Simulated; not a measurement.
Rf+, configuration [Rn] 5f14 7s2 7p1 (not the ground configuration).

All-electron calculation, Dirac Kohn-Sham, PBE, spin-unpolarised, spherical densities, point nucleus; open shells fill j = l - 1/2 first. Program: a radial shooting solver on a logarithmic mesh with Libxc functionals.

Energy parts (hartree):
| part | energy |
|---|---|
| total | -38778.6688 |
| kinetic | 52043.1194 |
| electron-nucleus | -104330.4196 |
| Hartree | 14115.1573 |
| exchange-correlation | -606.5259 |

Orbitals (lengths in bohr, moments of r in powers of bohr; r(90%) holds 90 % of the orbital's charge):
\begin{tabular}{lrrrrrr}
orbital & occ. & eigenvalue (hartree) & <r> & <r^2> & r(90%) & small-component weight \\ \hline
1s1/2 & 2 & -5798.895 & 0.01119 & 0.0001798 & 0.0211 & 1.72e-01 \\
2s1/2 & 2 & -1137.938 & 0.04609 & 0.002595 & 0.0738 & 4.17e-02 \\
2p1/2 & 2 & -1100.325 & 0.03659 & 0.001733 & 0.0632 & 4.18e-02 \\
2p3/2 & 4 & -835.3435 & 0.04864 & 0.002888 & 0.0792 & 3.32e-02 \\
3s1/2 & 2 & -298.2626 & 0.1211 & 0.01696 & 0.180 & 1.45e-02 \\
3p1/2 & 2 & -281.4037 & 0.1129 & 0.01505 & 0.172 & 1.45e-02 \\
3p3/2 & 4 & -218.4025 & 0.1344 & 0.02106 & 0.202 & 1.19e-02 \\
3d3/2 & 4 & -193.5270 & 0.1151 & 0.01555 & 0.179 & 1.18e-02 \\
3d5/2 & 6 & -181.8639 & 0.1211 & 0.01710 & 0.187 & 1.12e-02 \\
4s1/2 & 2 & -81.55436 & 0.2607 & 0.07693 & 0.374 & 5.51e-03 \\
4p1/2 & 2 & -73.74220 & 0.2574 & 0.07566 & 0.374 & 5.40e-03 \\
4p3/2 & 4 & -56.34019 & 0.2977 & 0.1007 & 0.429 & 4.42e-03 \\
4d3/2 & 4 & -44.52455 & 0.2904 & 0.09712 & 0.429 & 4.20e-03 \\
4d5/2 & 6 & -41.52420 & 0.3016 & 0.1045 & 0.444 & 3.98e-03 \\
4f5/2 & 6 & -25.95912 & 0.2827 & 0.09260 & 0.433 & 3.63e-03 \\
4f7/2 & 8 & -25.10666 & 0.2880 & 0.09595 & 0.440 & 3.54e-03 \\
5s1/2 & 2 & -19.61462 & 0.5250 & 0.3084 & 0.740 & 1.97e-03 \\
5p1/2 & 2 & -16.33300 & 0.5390 & 0.3266 & 0.765 & 1.86e-03 \\
5p3/2 & 4 & -11.67224 & 0.6225 & 0.4352 & 0.884 & 1.47e-03 \\
5d3/2 & 4 & -7.00057 & 0.6734 & 0.5149 & 0.976 & 1.24e-03 \\
5d5/2 & 6 & -6.32263 & 0.7010 & 0.5580 & 1.02 & 1.16e-03 \\
5f5/2 & 6 & -1.09529 & 0.9257 & 1.028 & 1.45 & 6.93e-04 \\
5f7/2 & 8 & -0.98541 & 0.9546 & 1.098 & 1.50 & 6.58e-04 \\
6s1/2 & 2 & -3.23966 & 1.140 & 1.451 & 1.62 & 4.96e-04 \\
6p1/2 & 2 & -2.22253 & 1.255 & 1.769 & 1.80 & 4.05e-04 \\
6p3/2 & 4 & -1.45810 & 1.520 & 2.602 & 2.20 & 2.74e-04 \\
7s1/2 & 2 & -0.50616 & 2.952 & 9.758 & 4.25 & 7.09e-05 \\
7p1/2 & 1 & -0.32107 & 3.587 & 14.48 & 5.22 & 4.67e-05 \\
7p3/2 & 0 & -0.24633 & 4.282 & 20.59 & 6.21 & 3.41e-05 \\
\end{tabular}

The highest occupied level is 7p1/2 at -8.737 eV. Summed over all electrons, <r^2> = 77.59 bohr^2, which gives a Langevin (diamagnetic) susceptibility term of -61.5 x 10^-6 cm^3/mol.

Timing: the run behind this needed 0.21 s of wall time on one thread (processor not recorded).
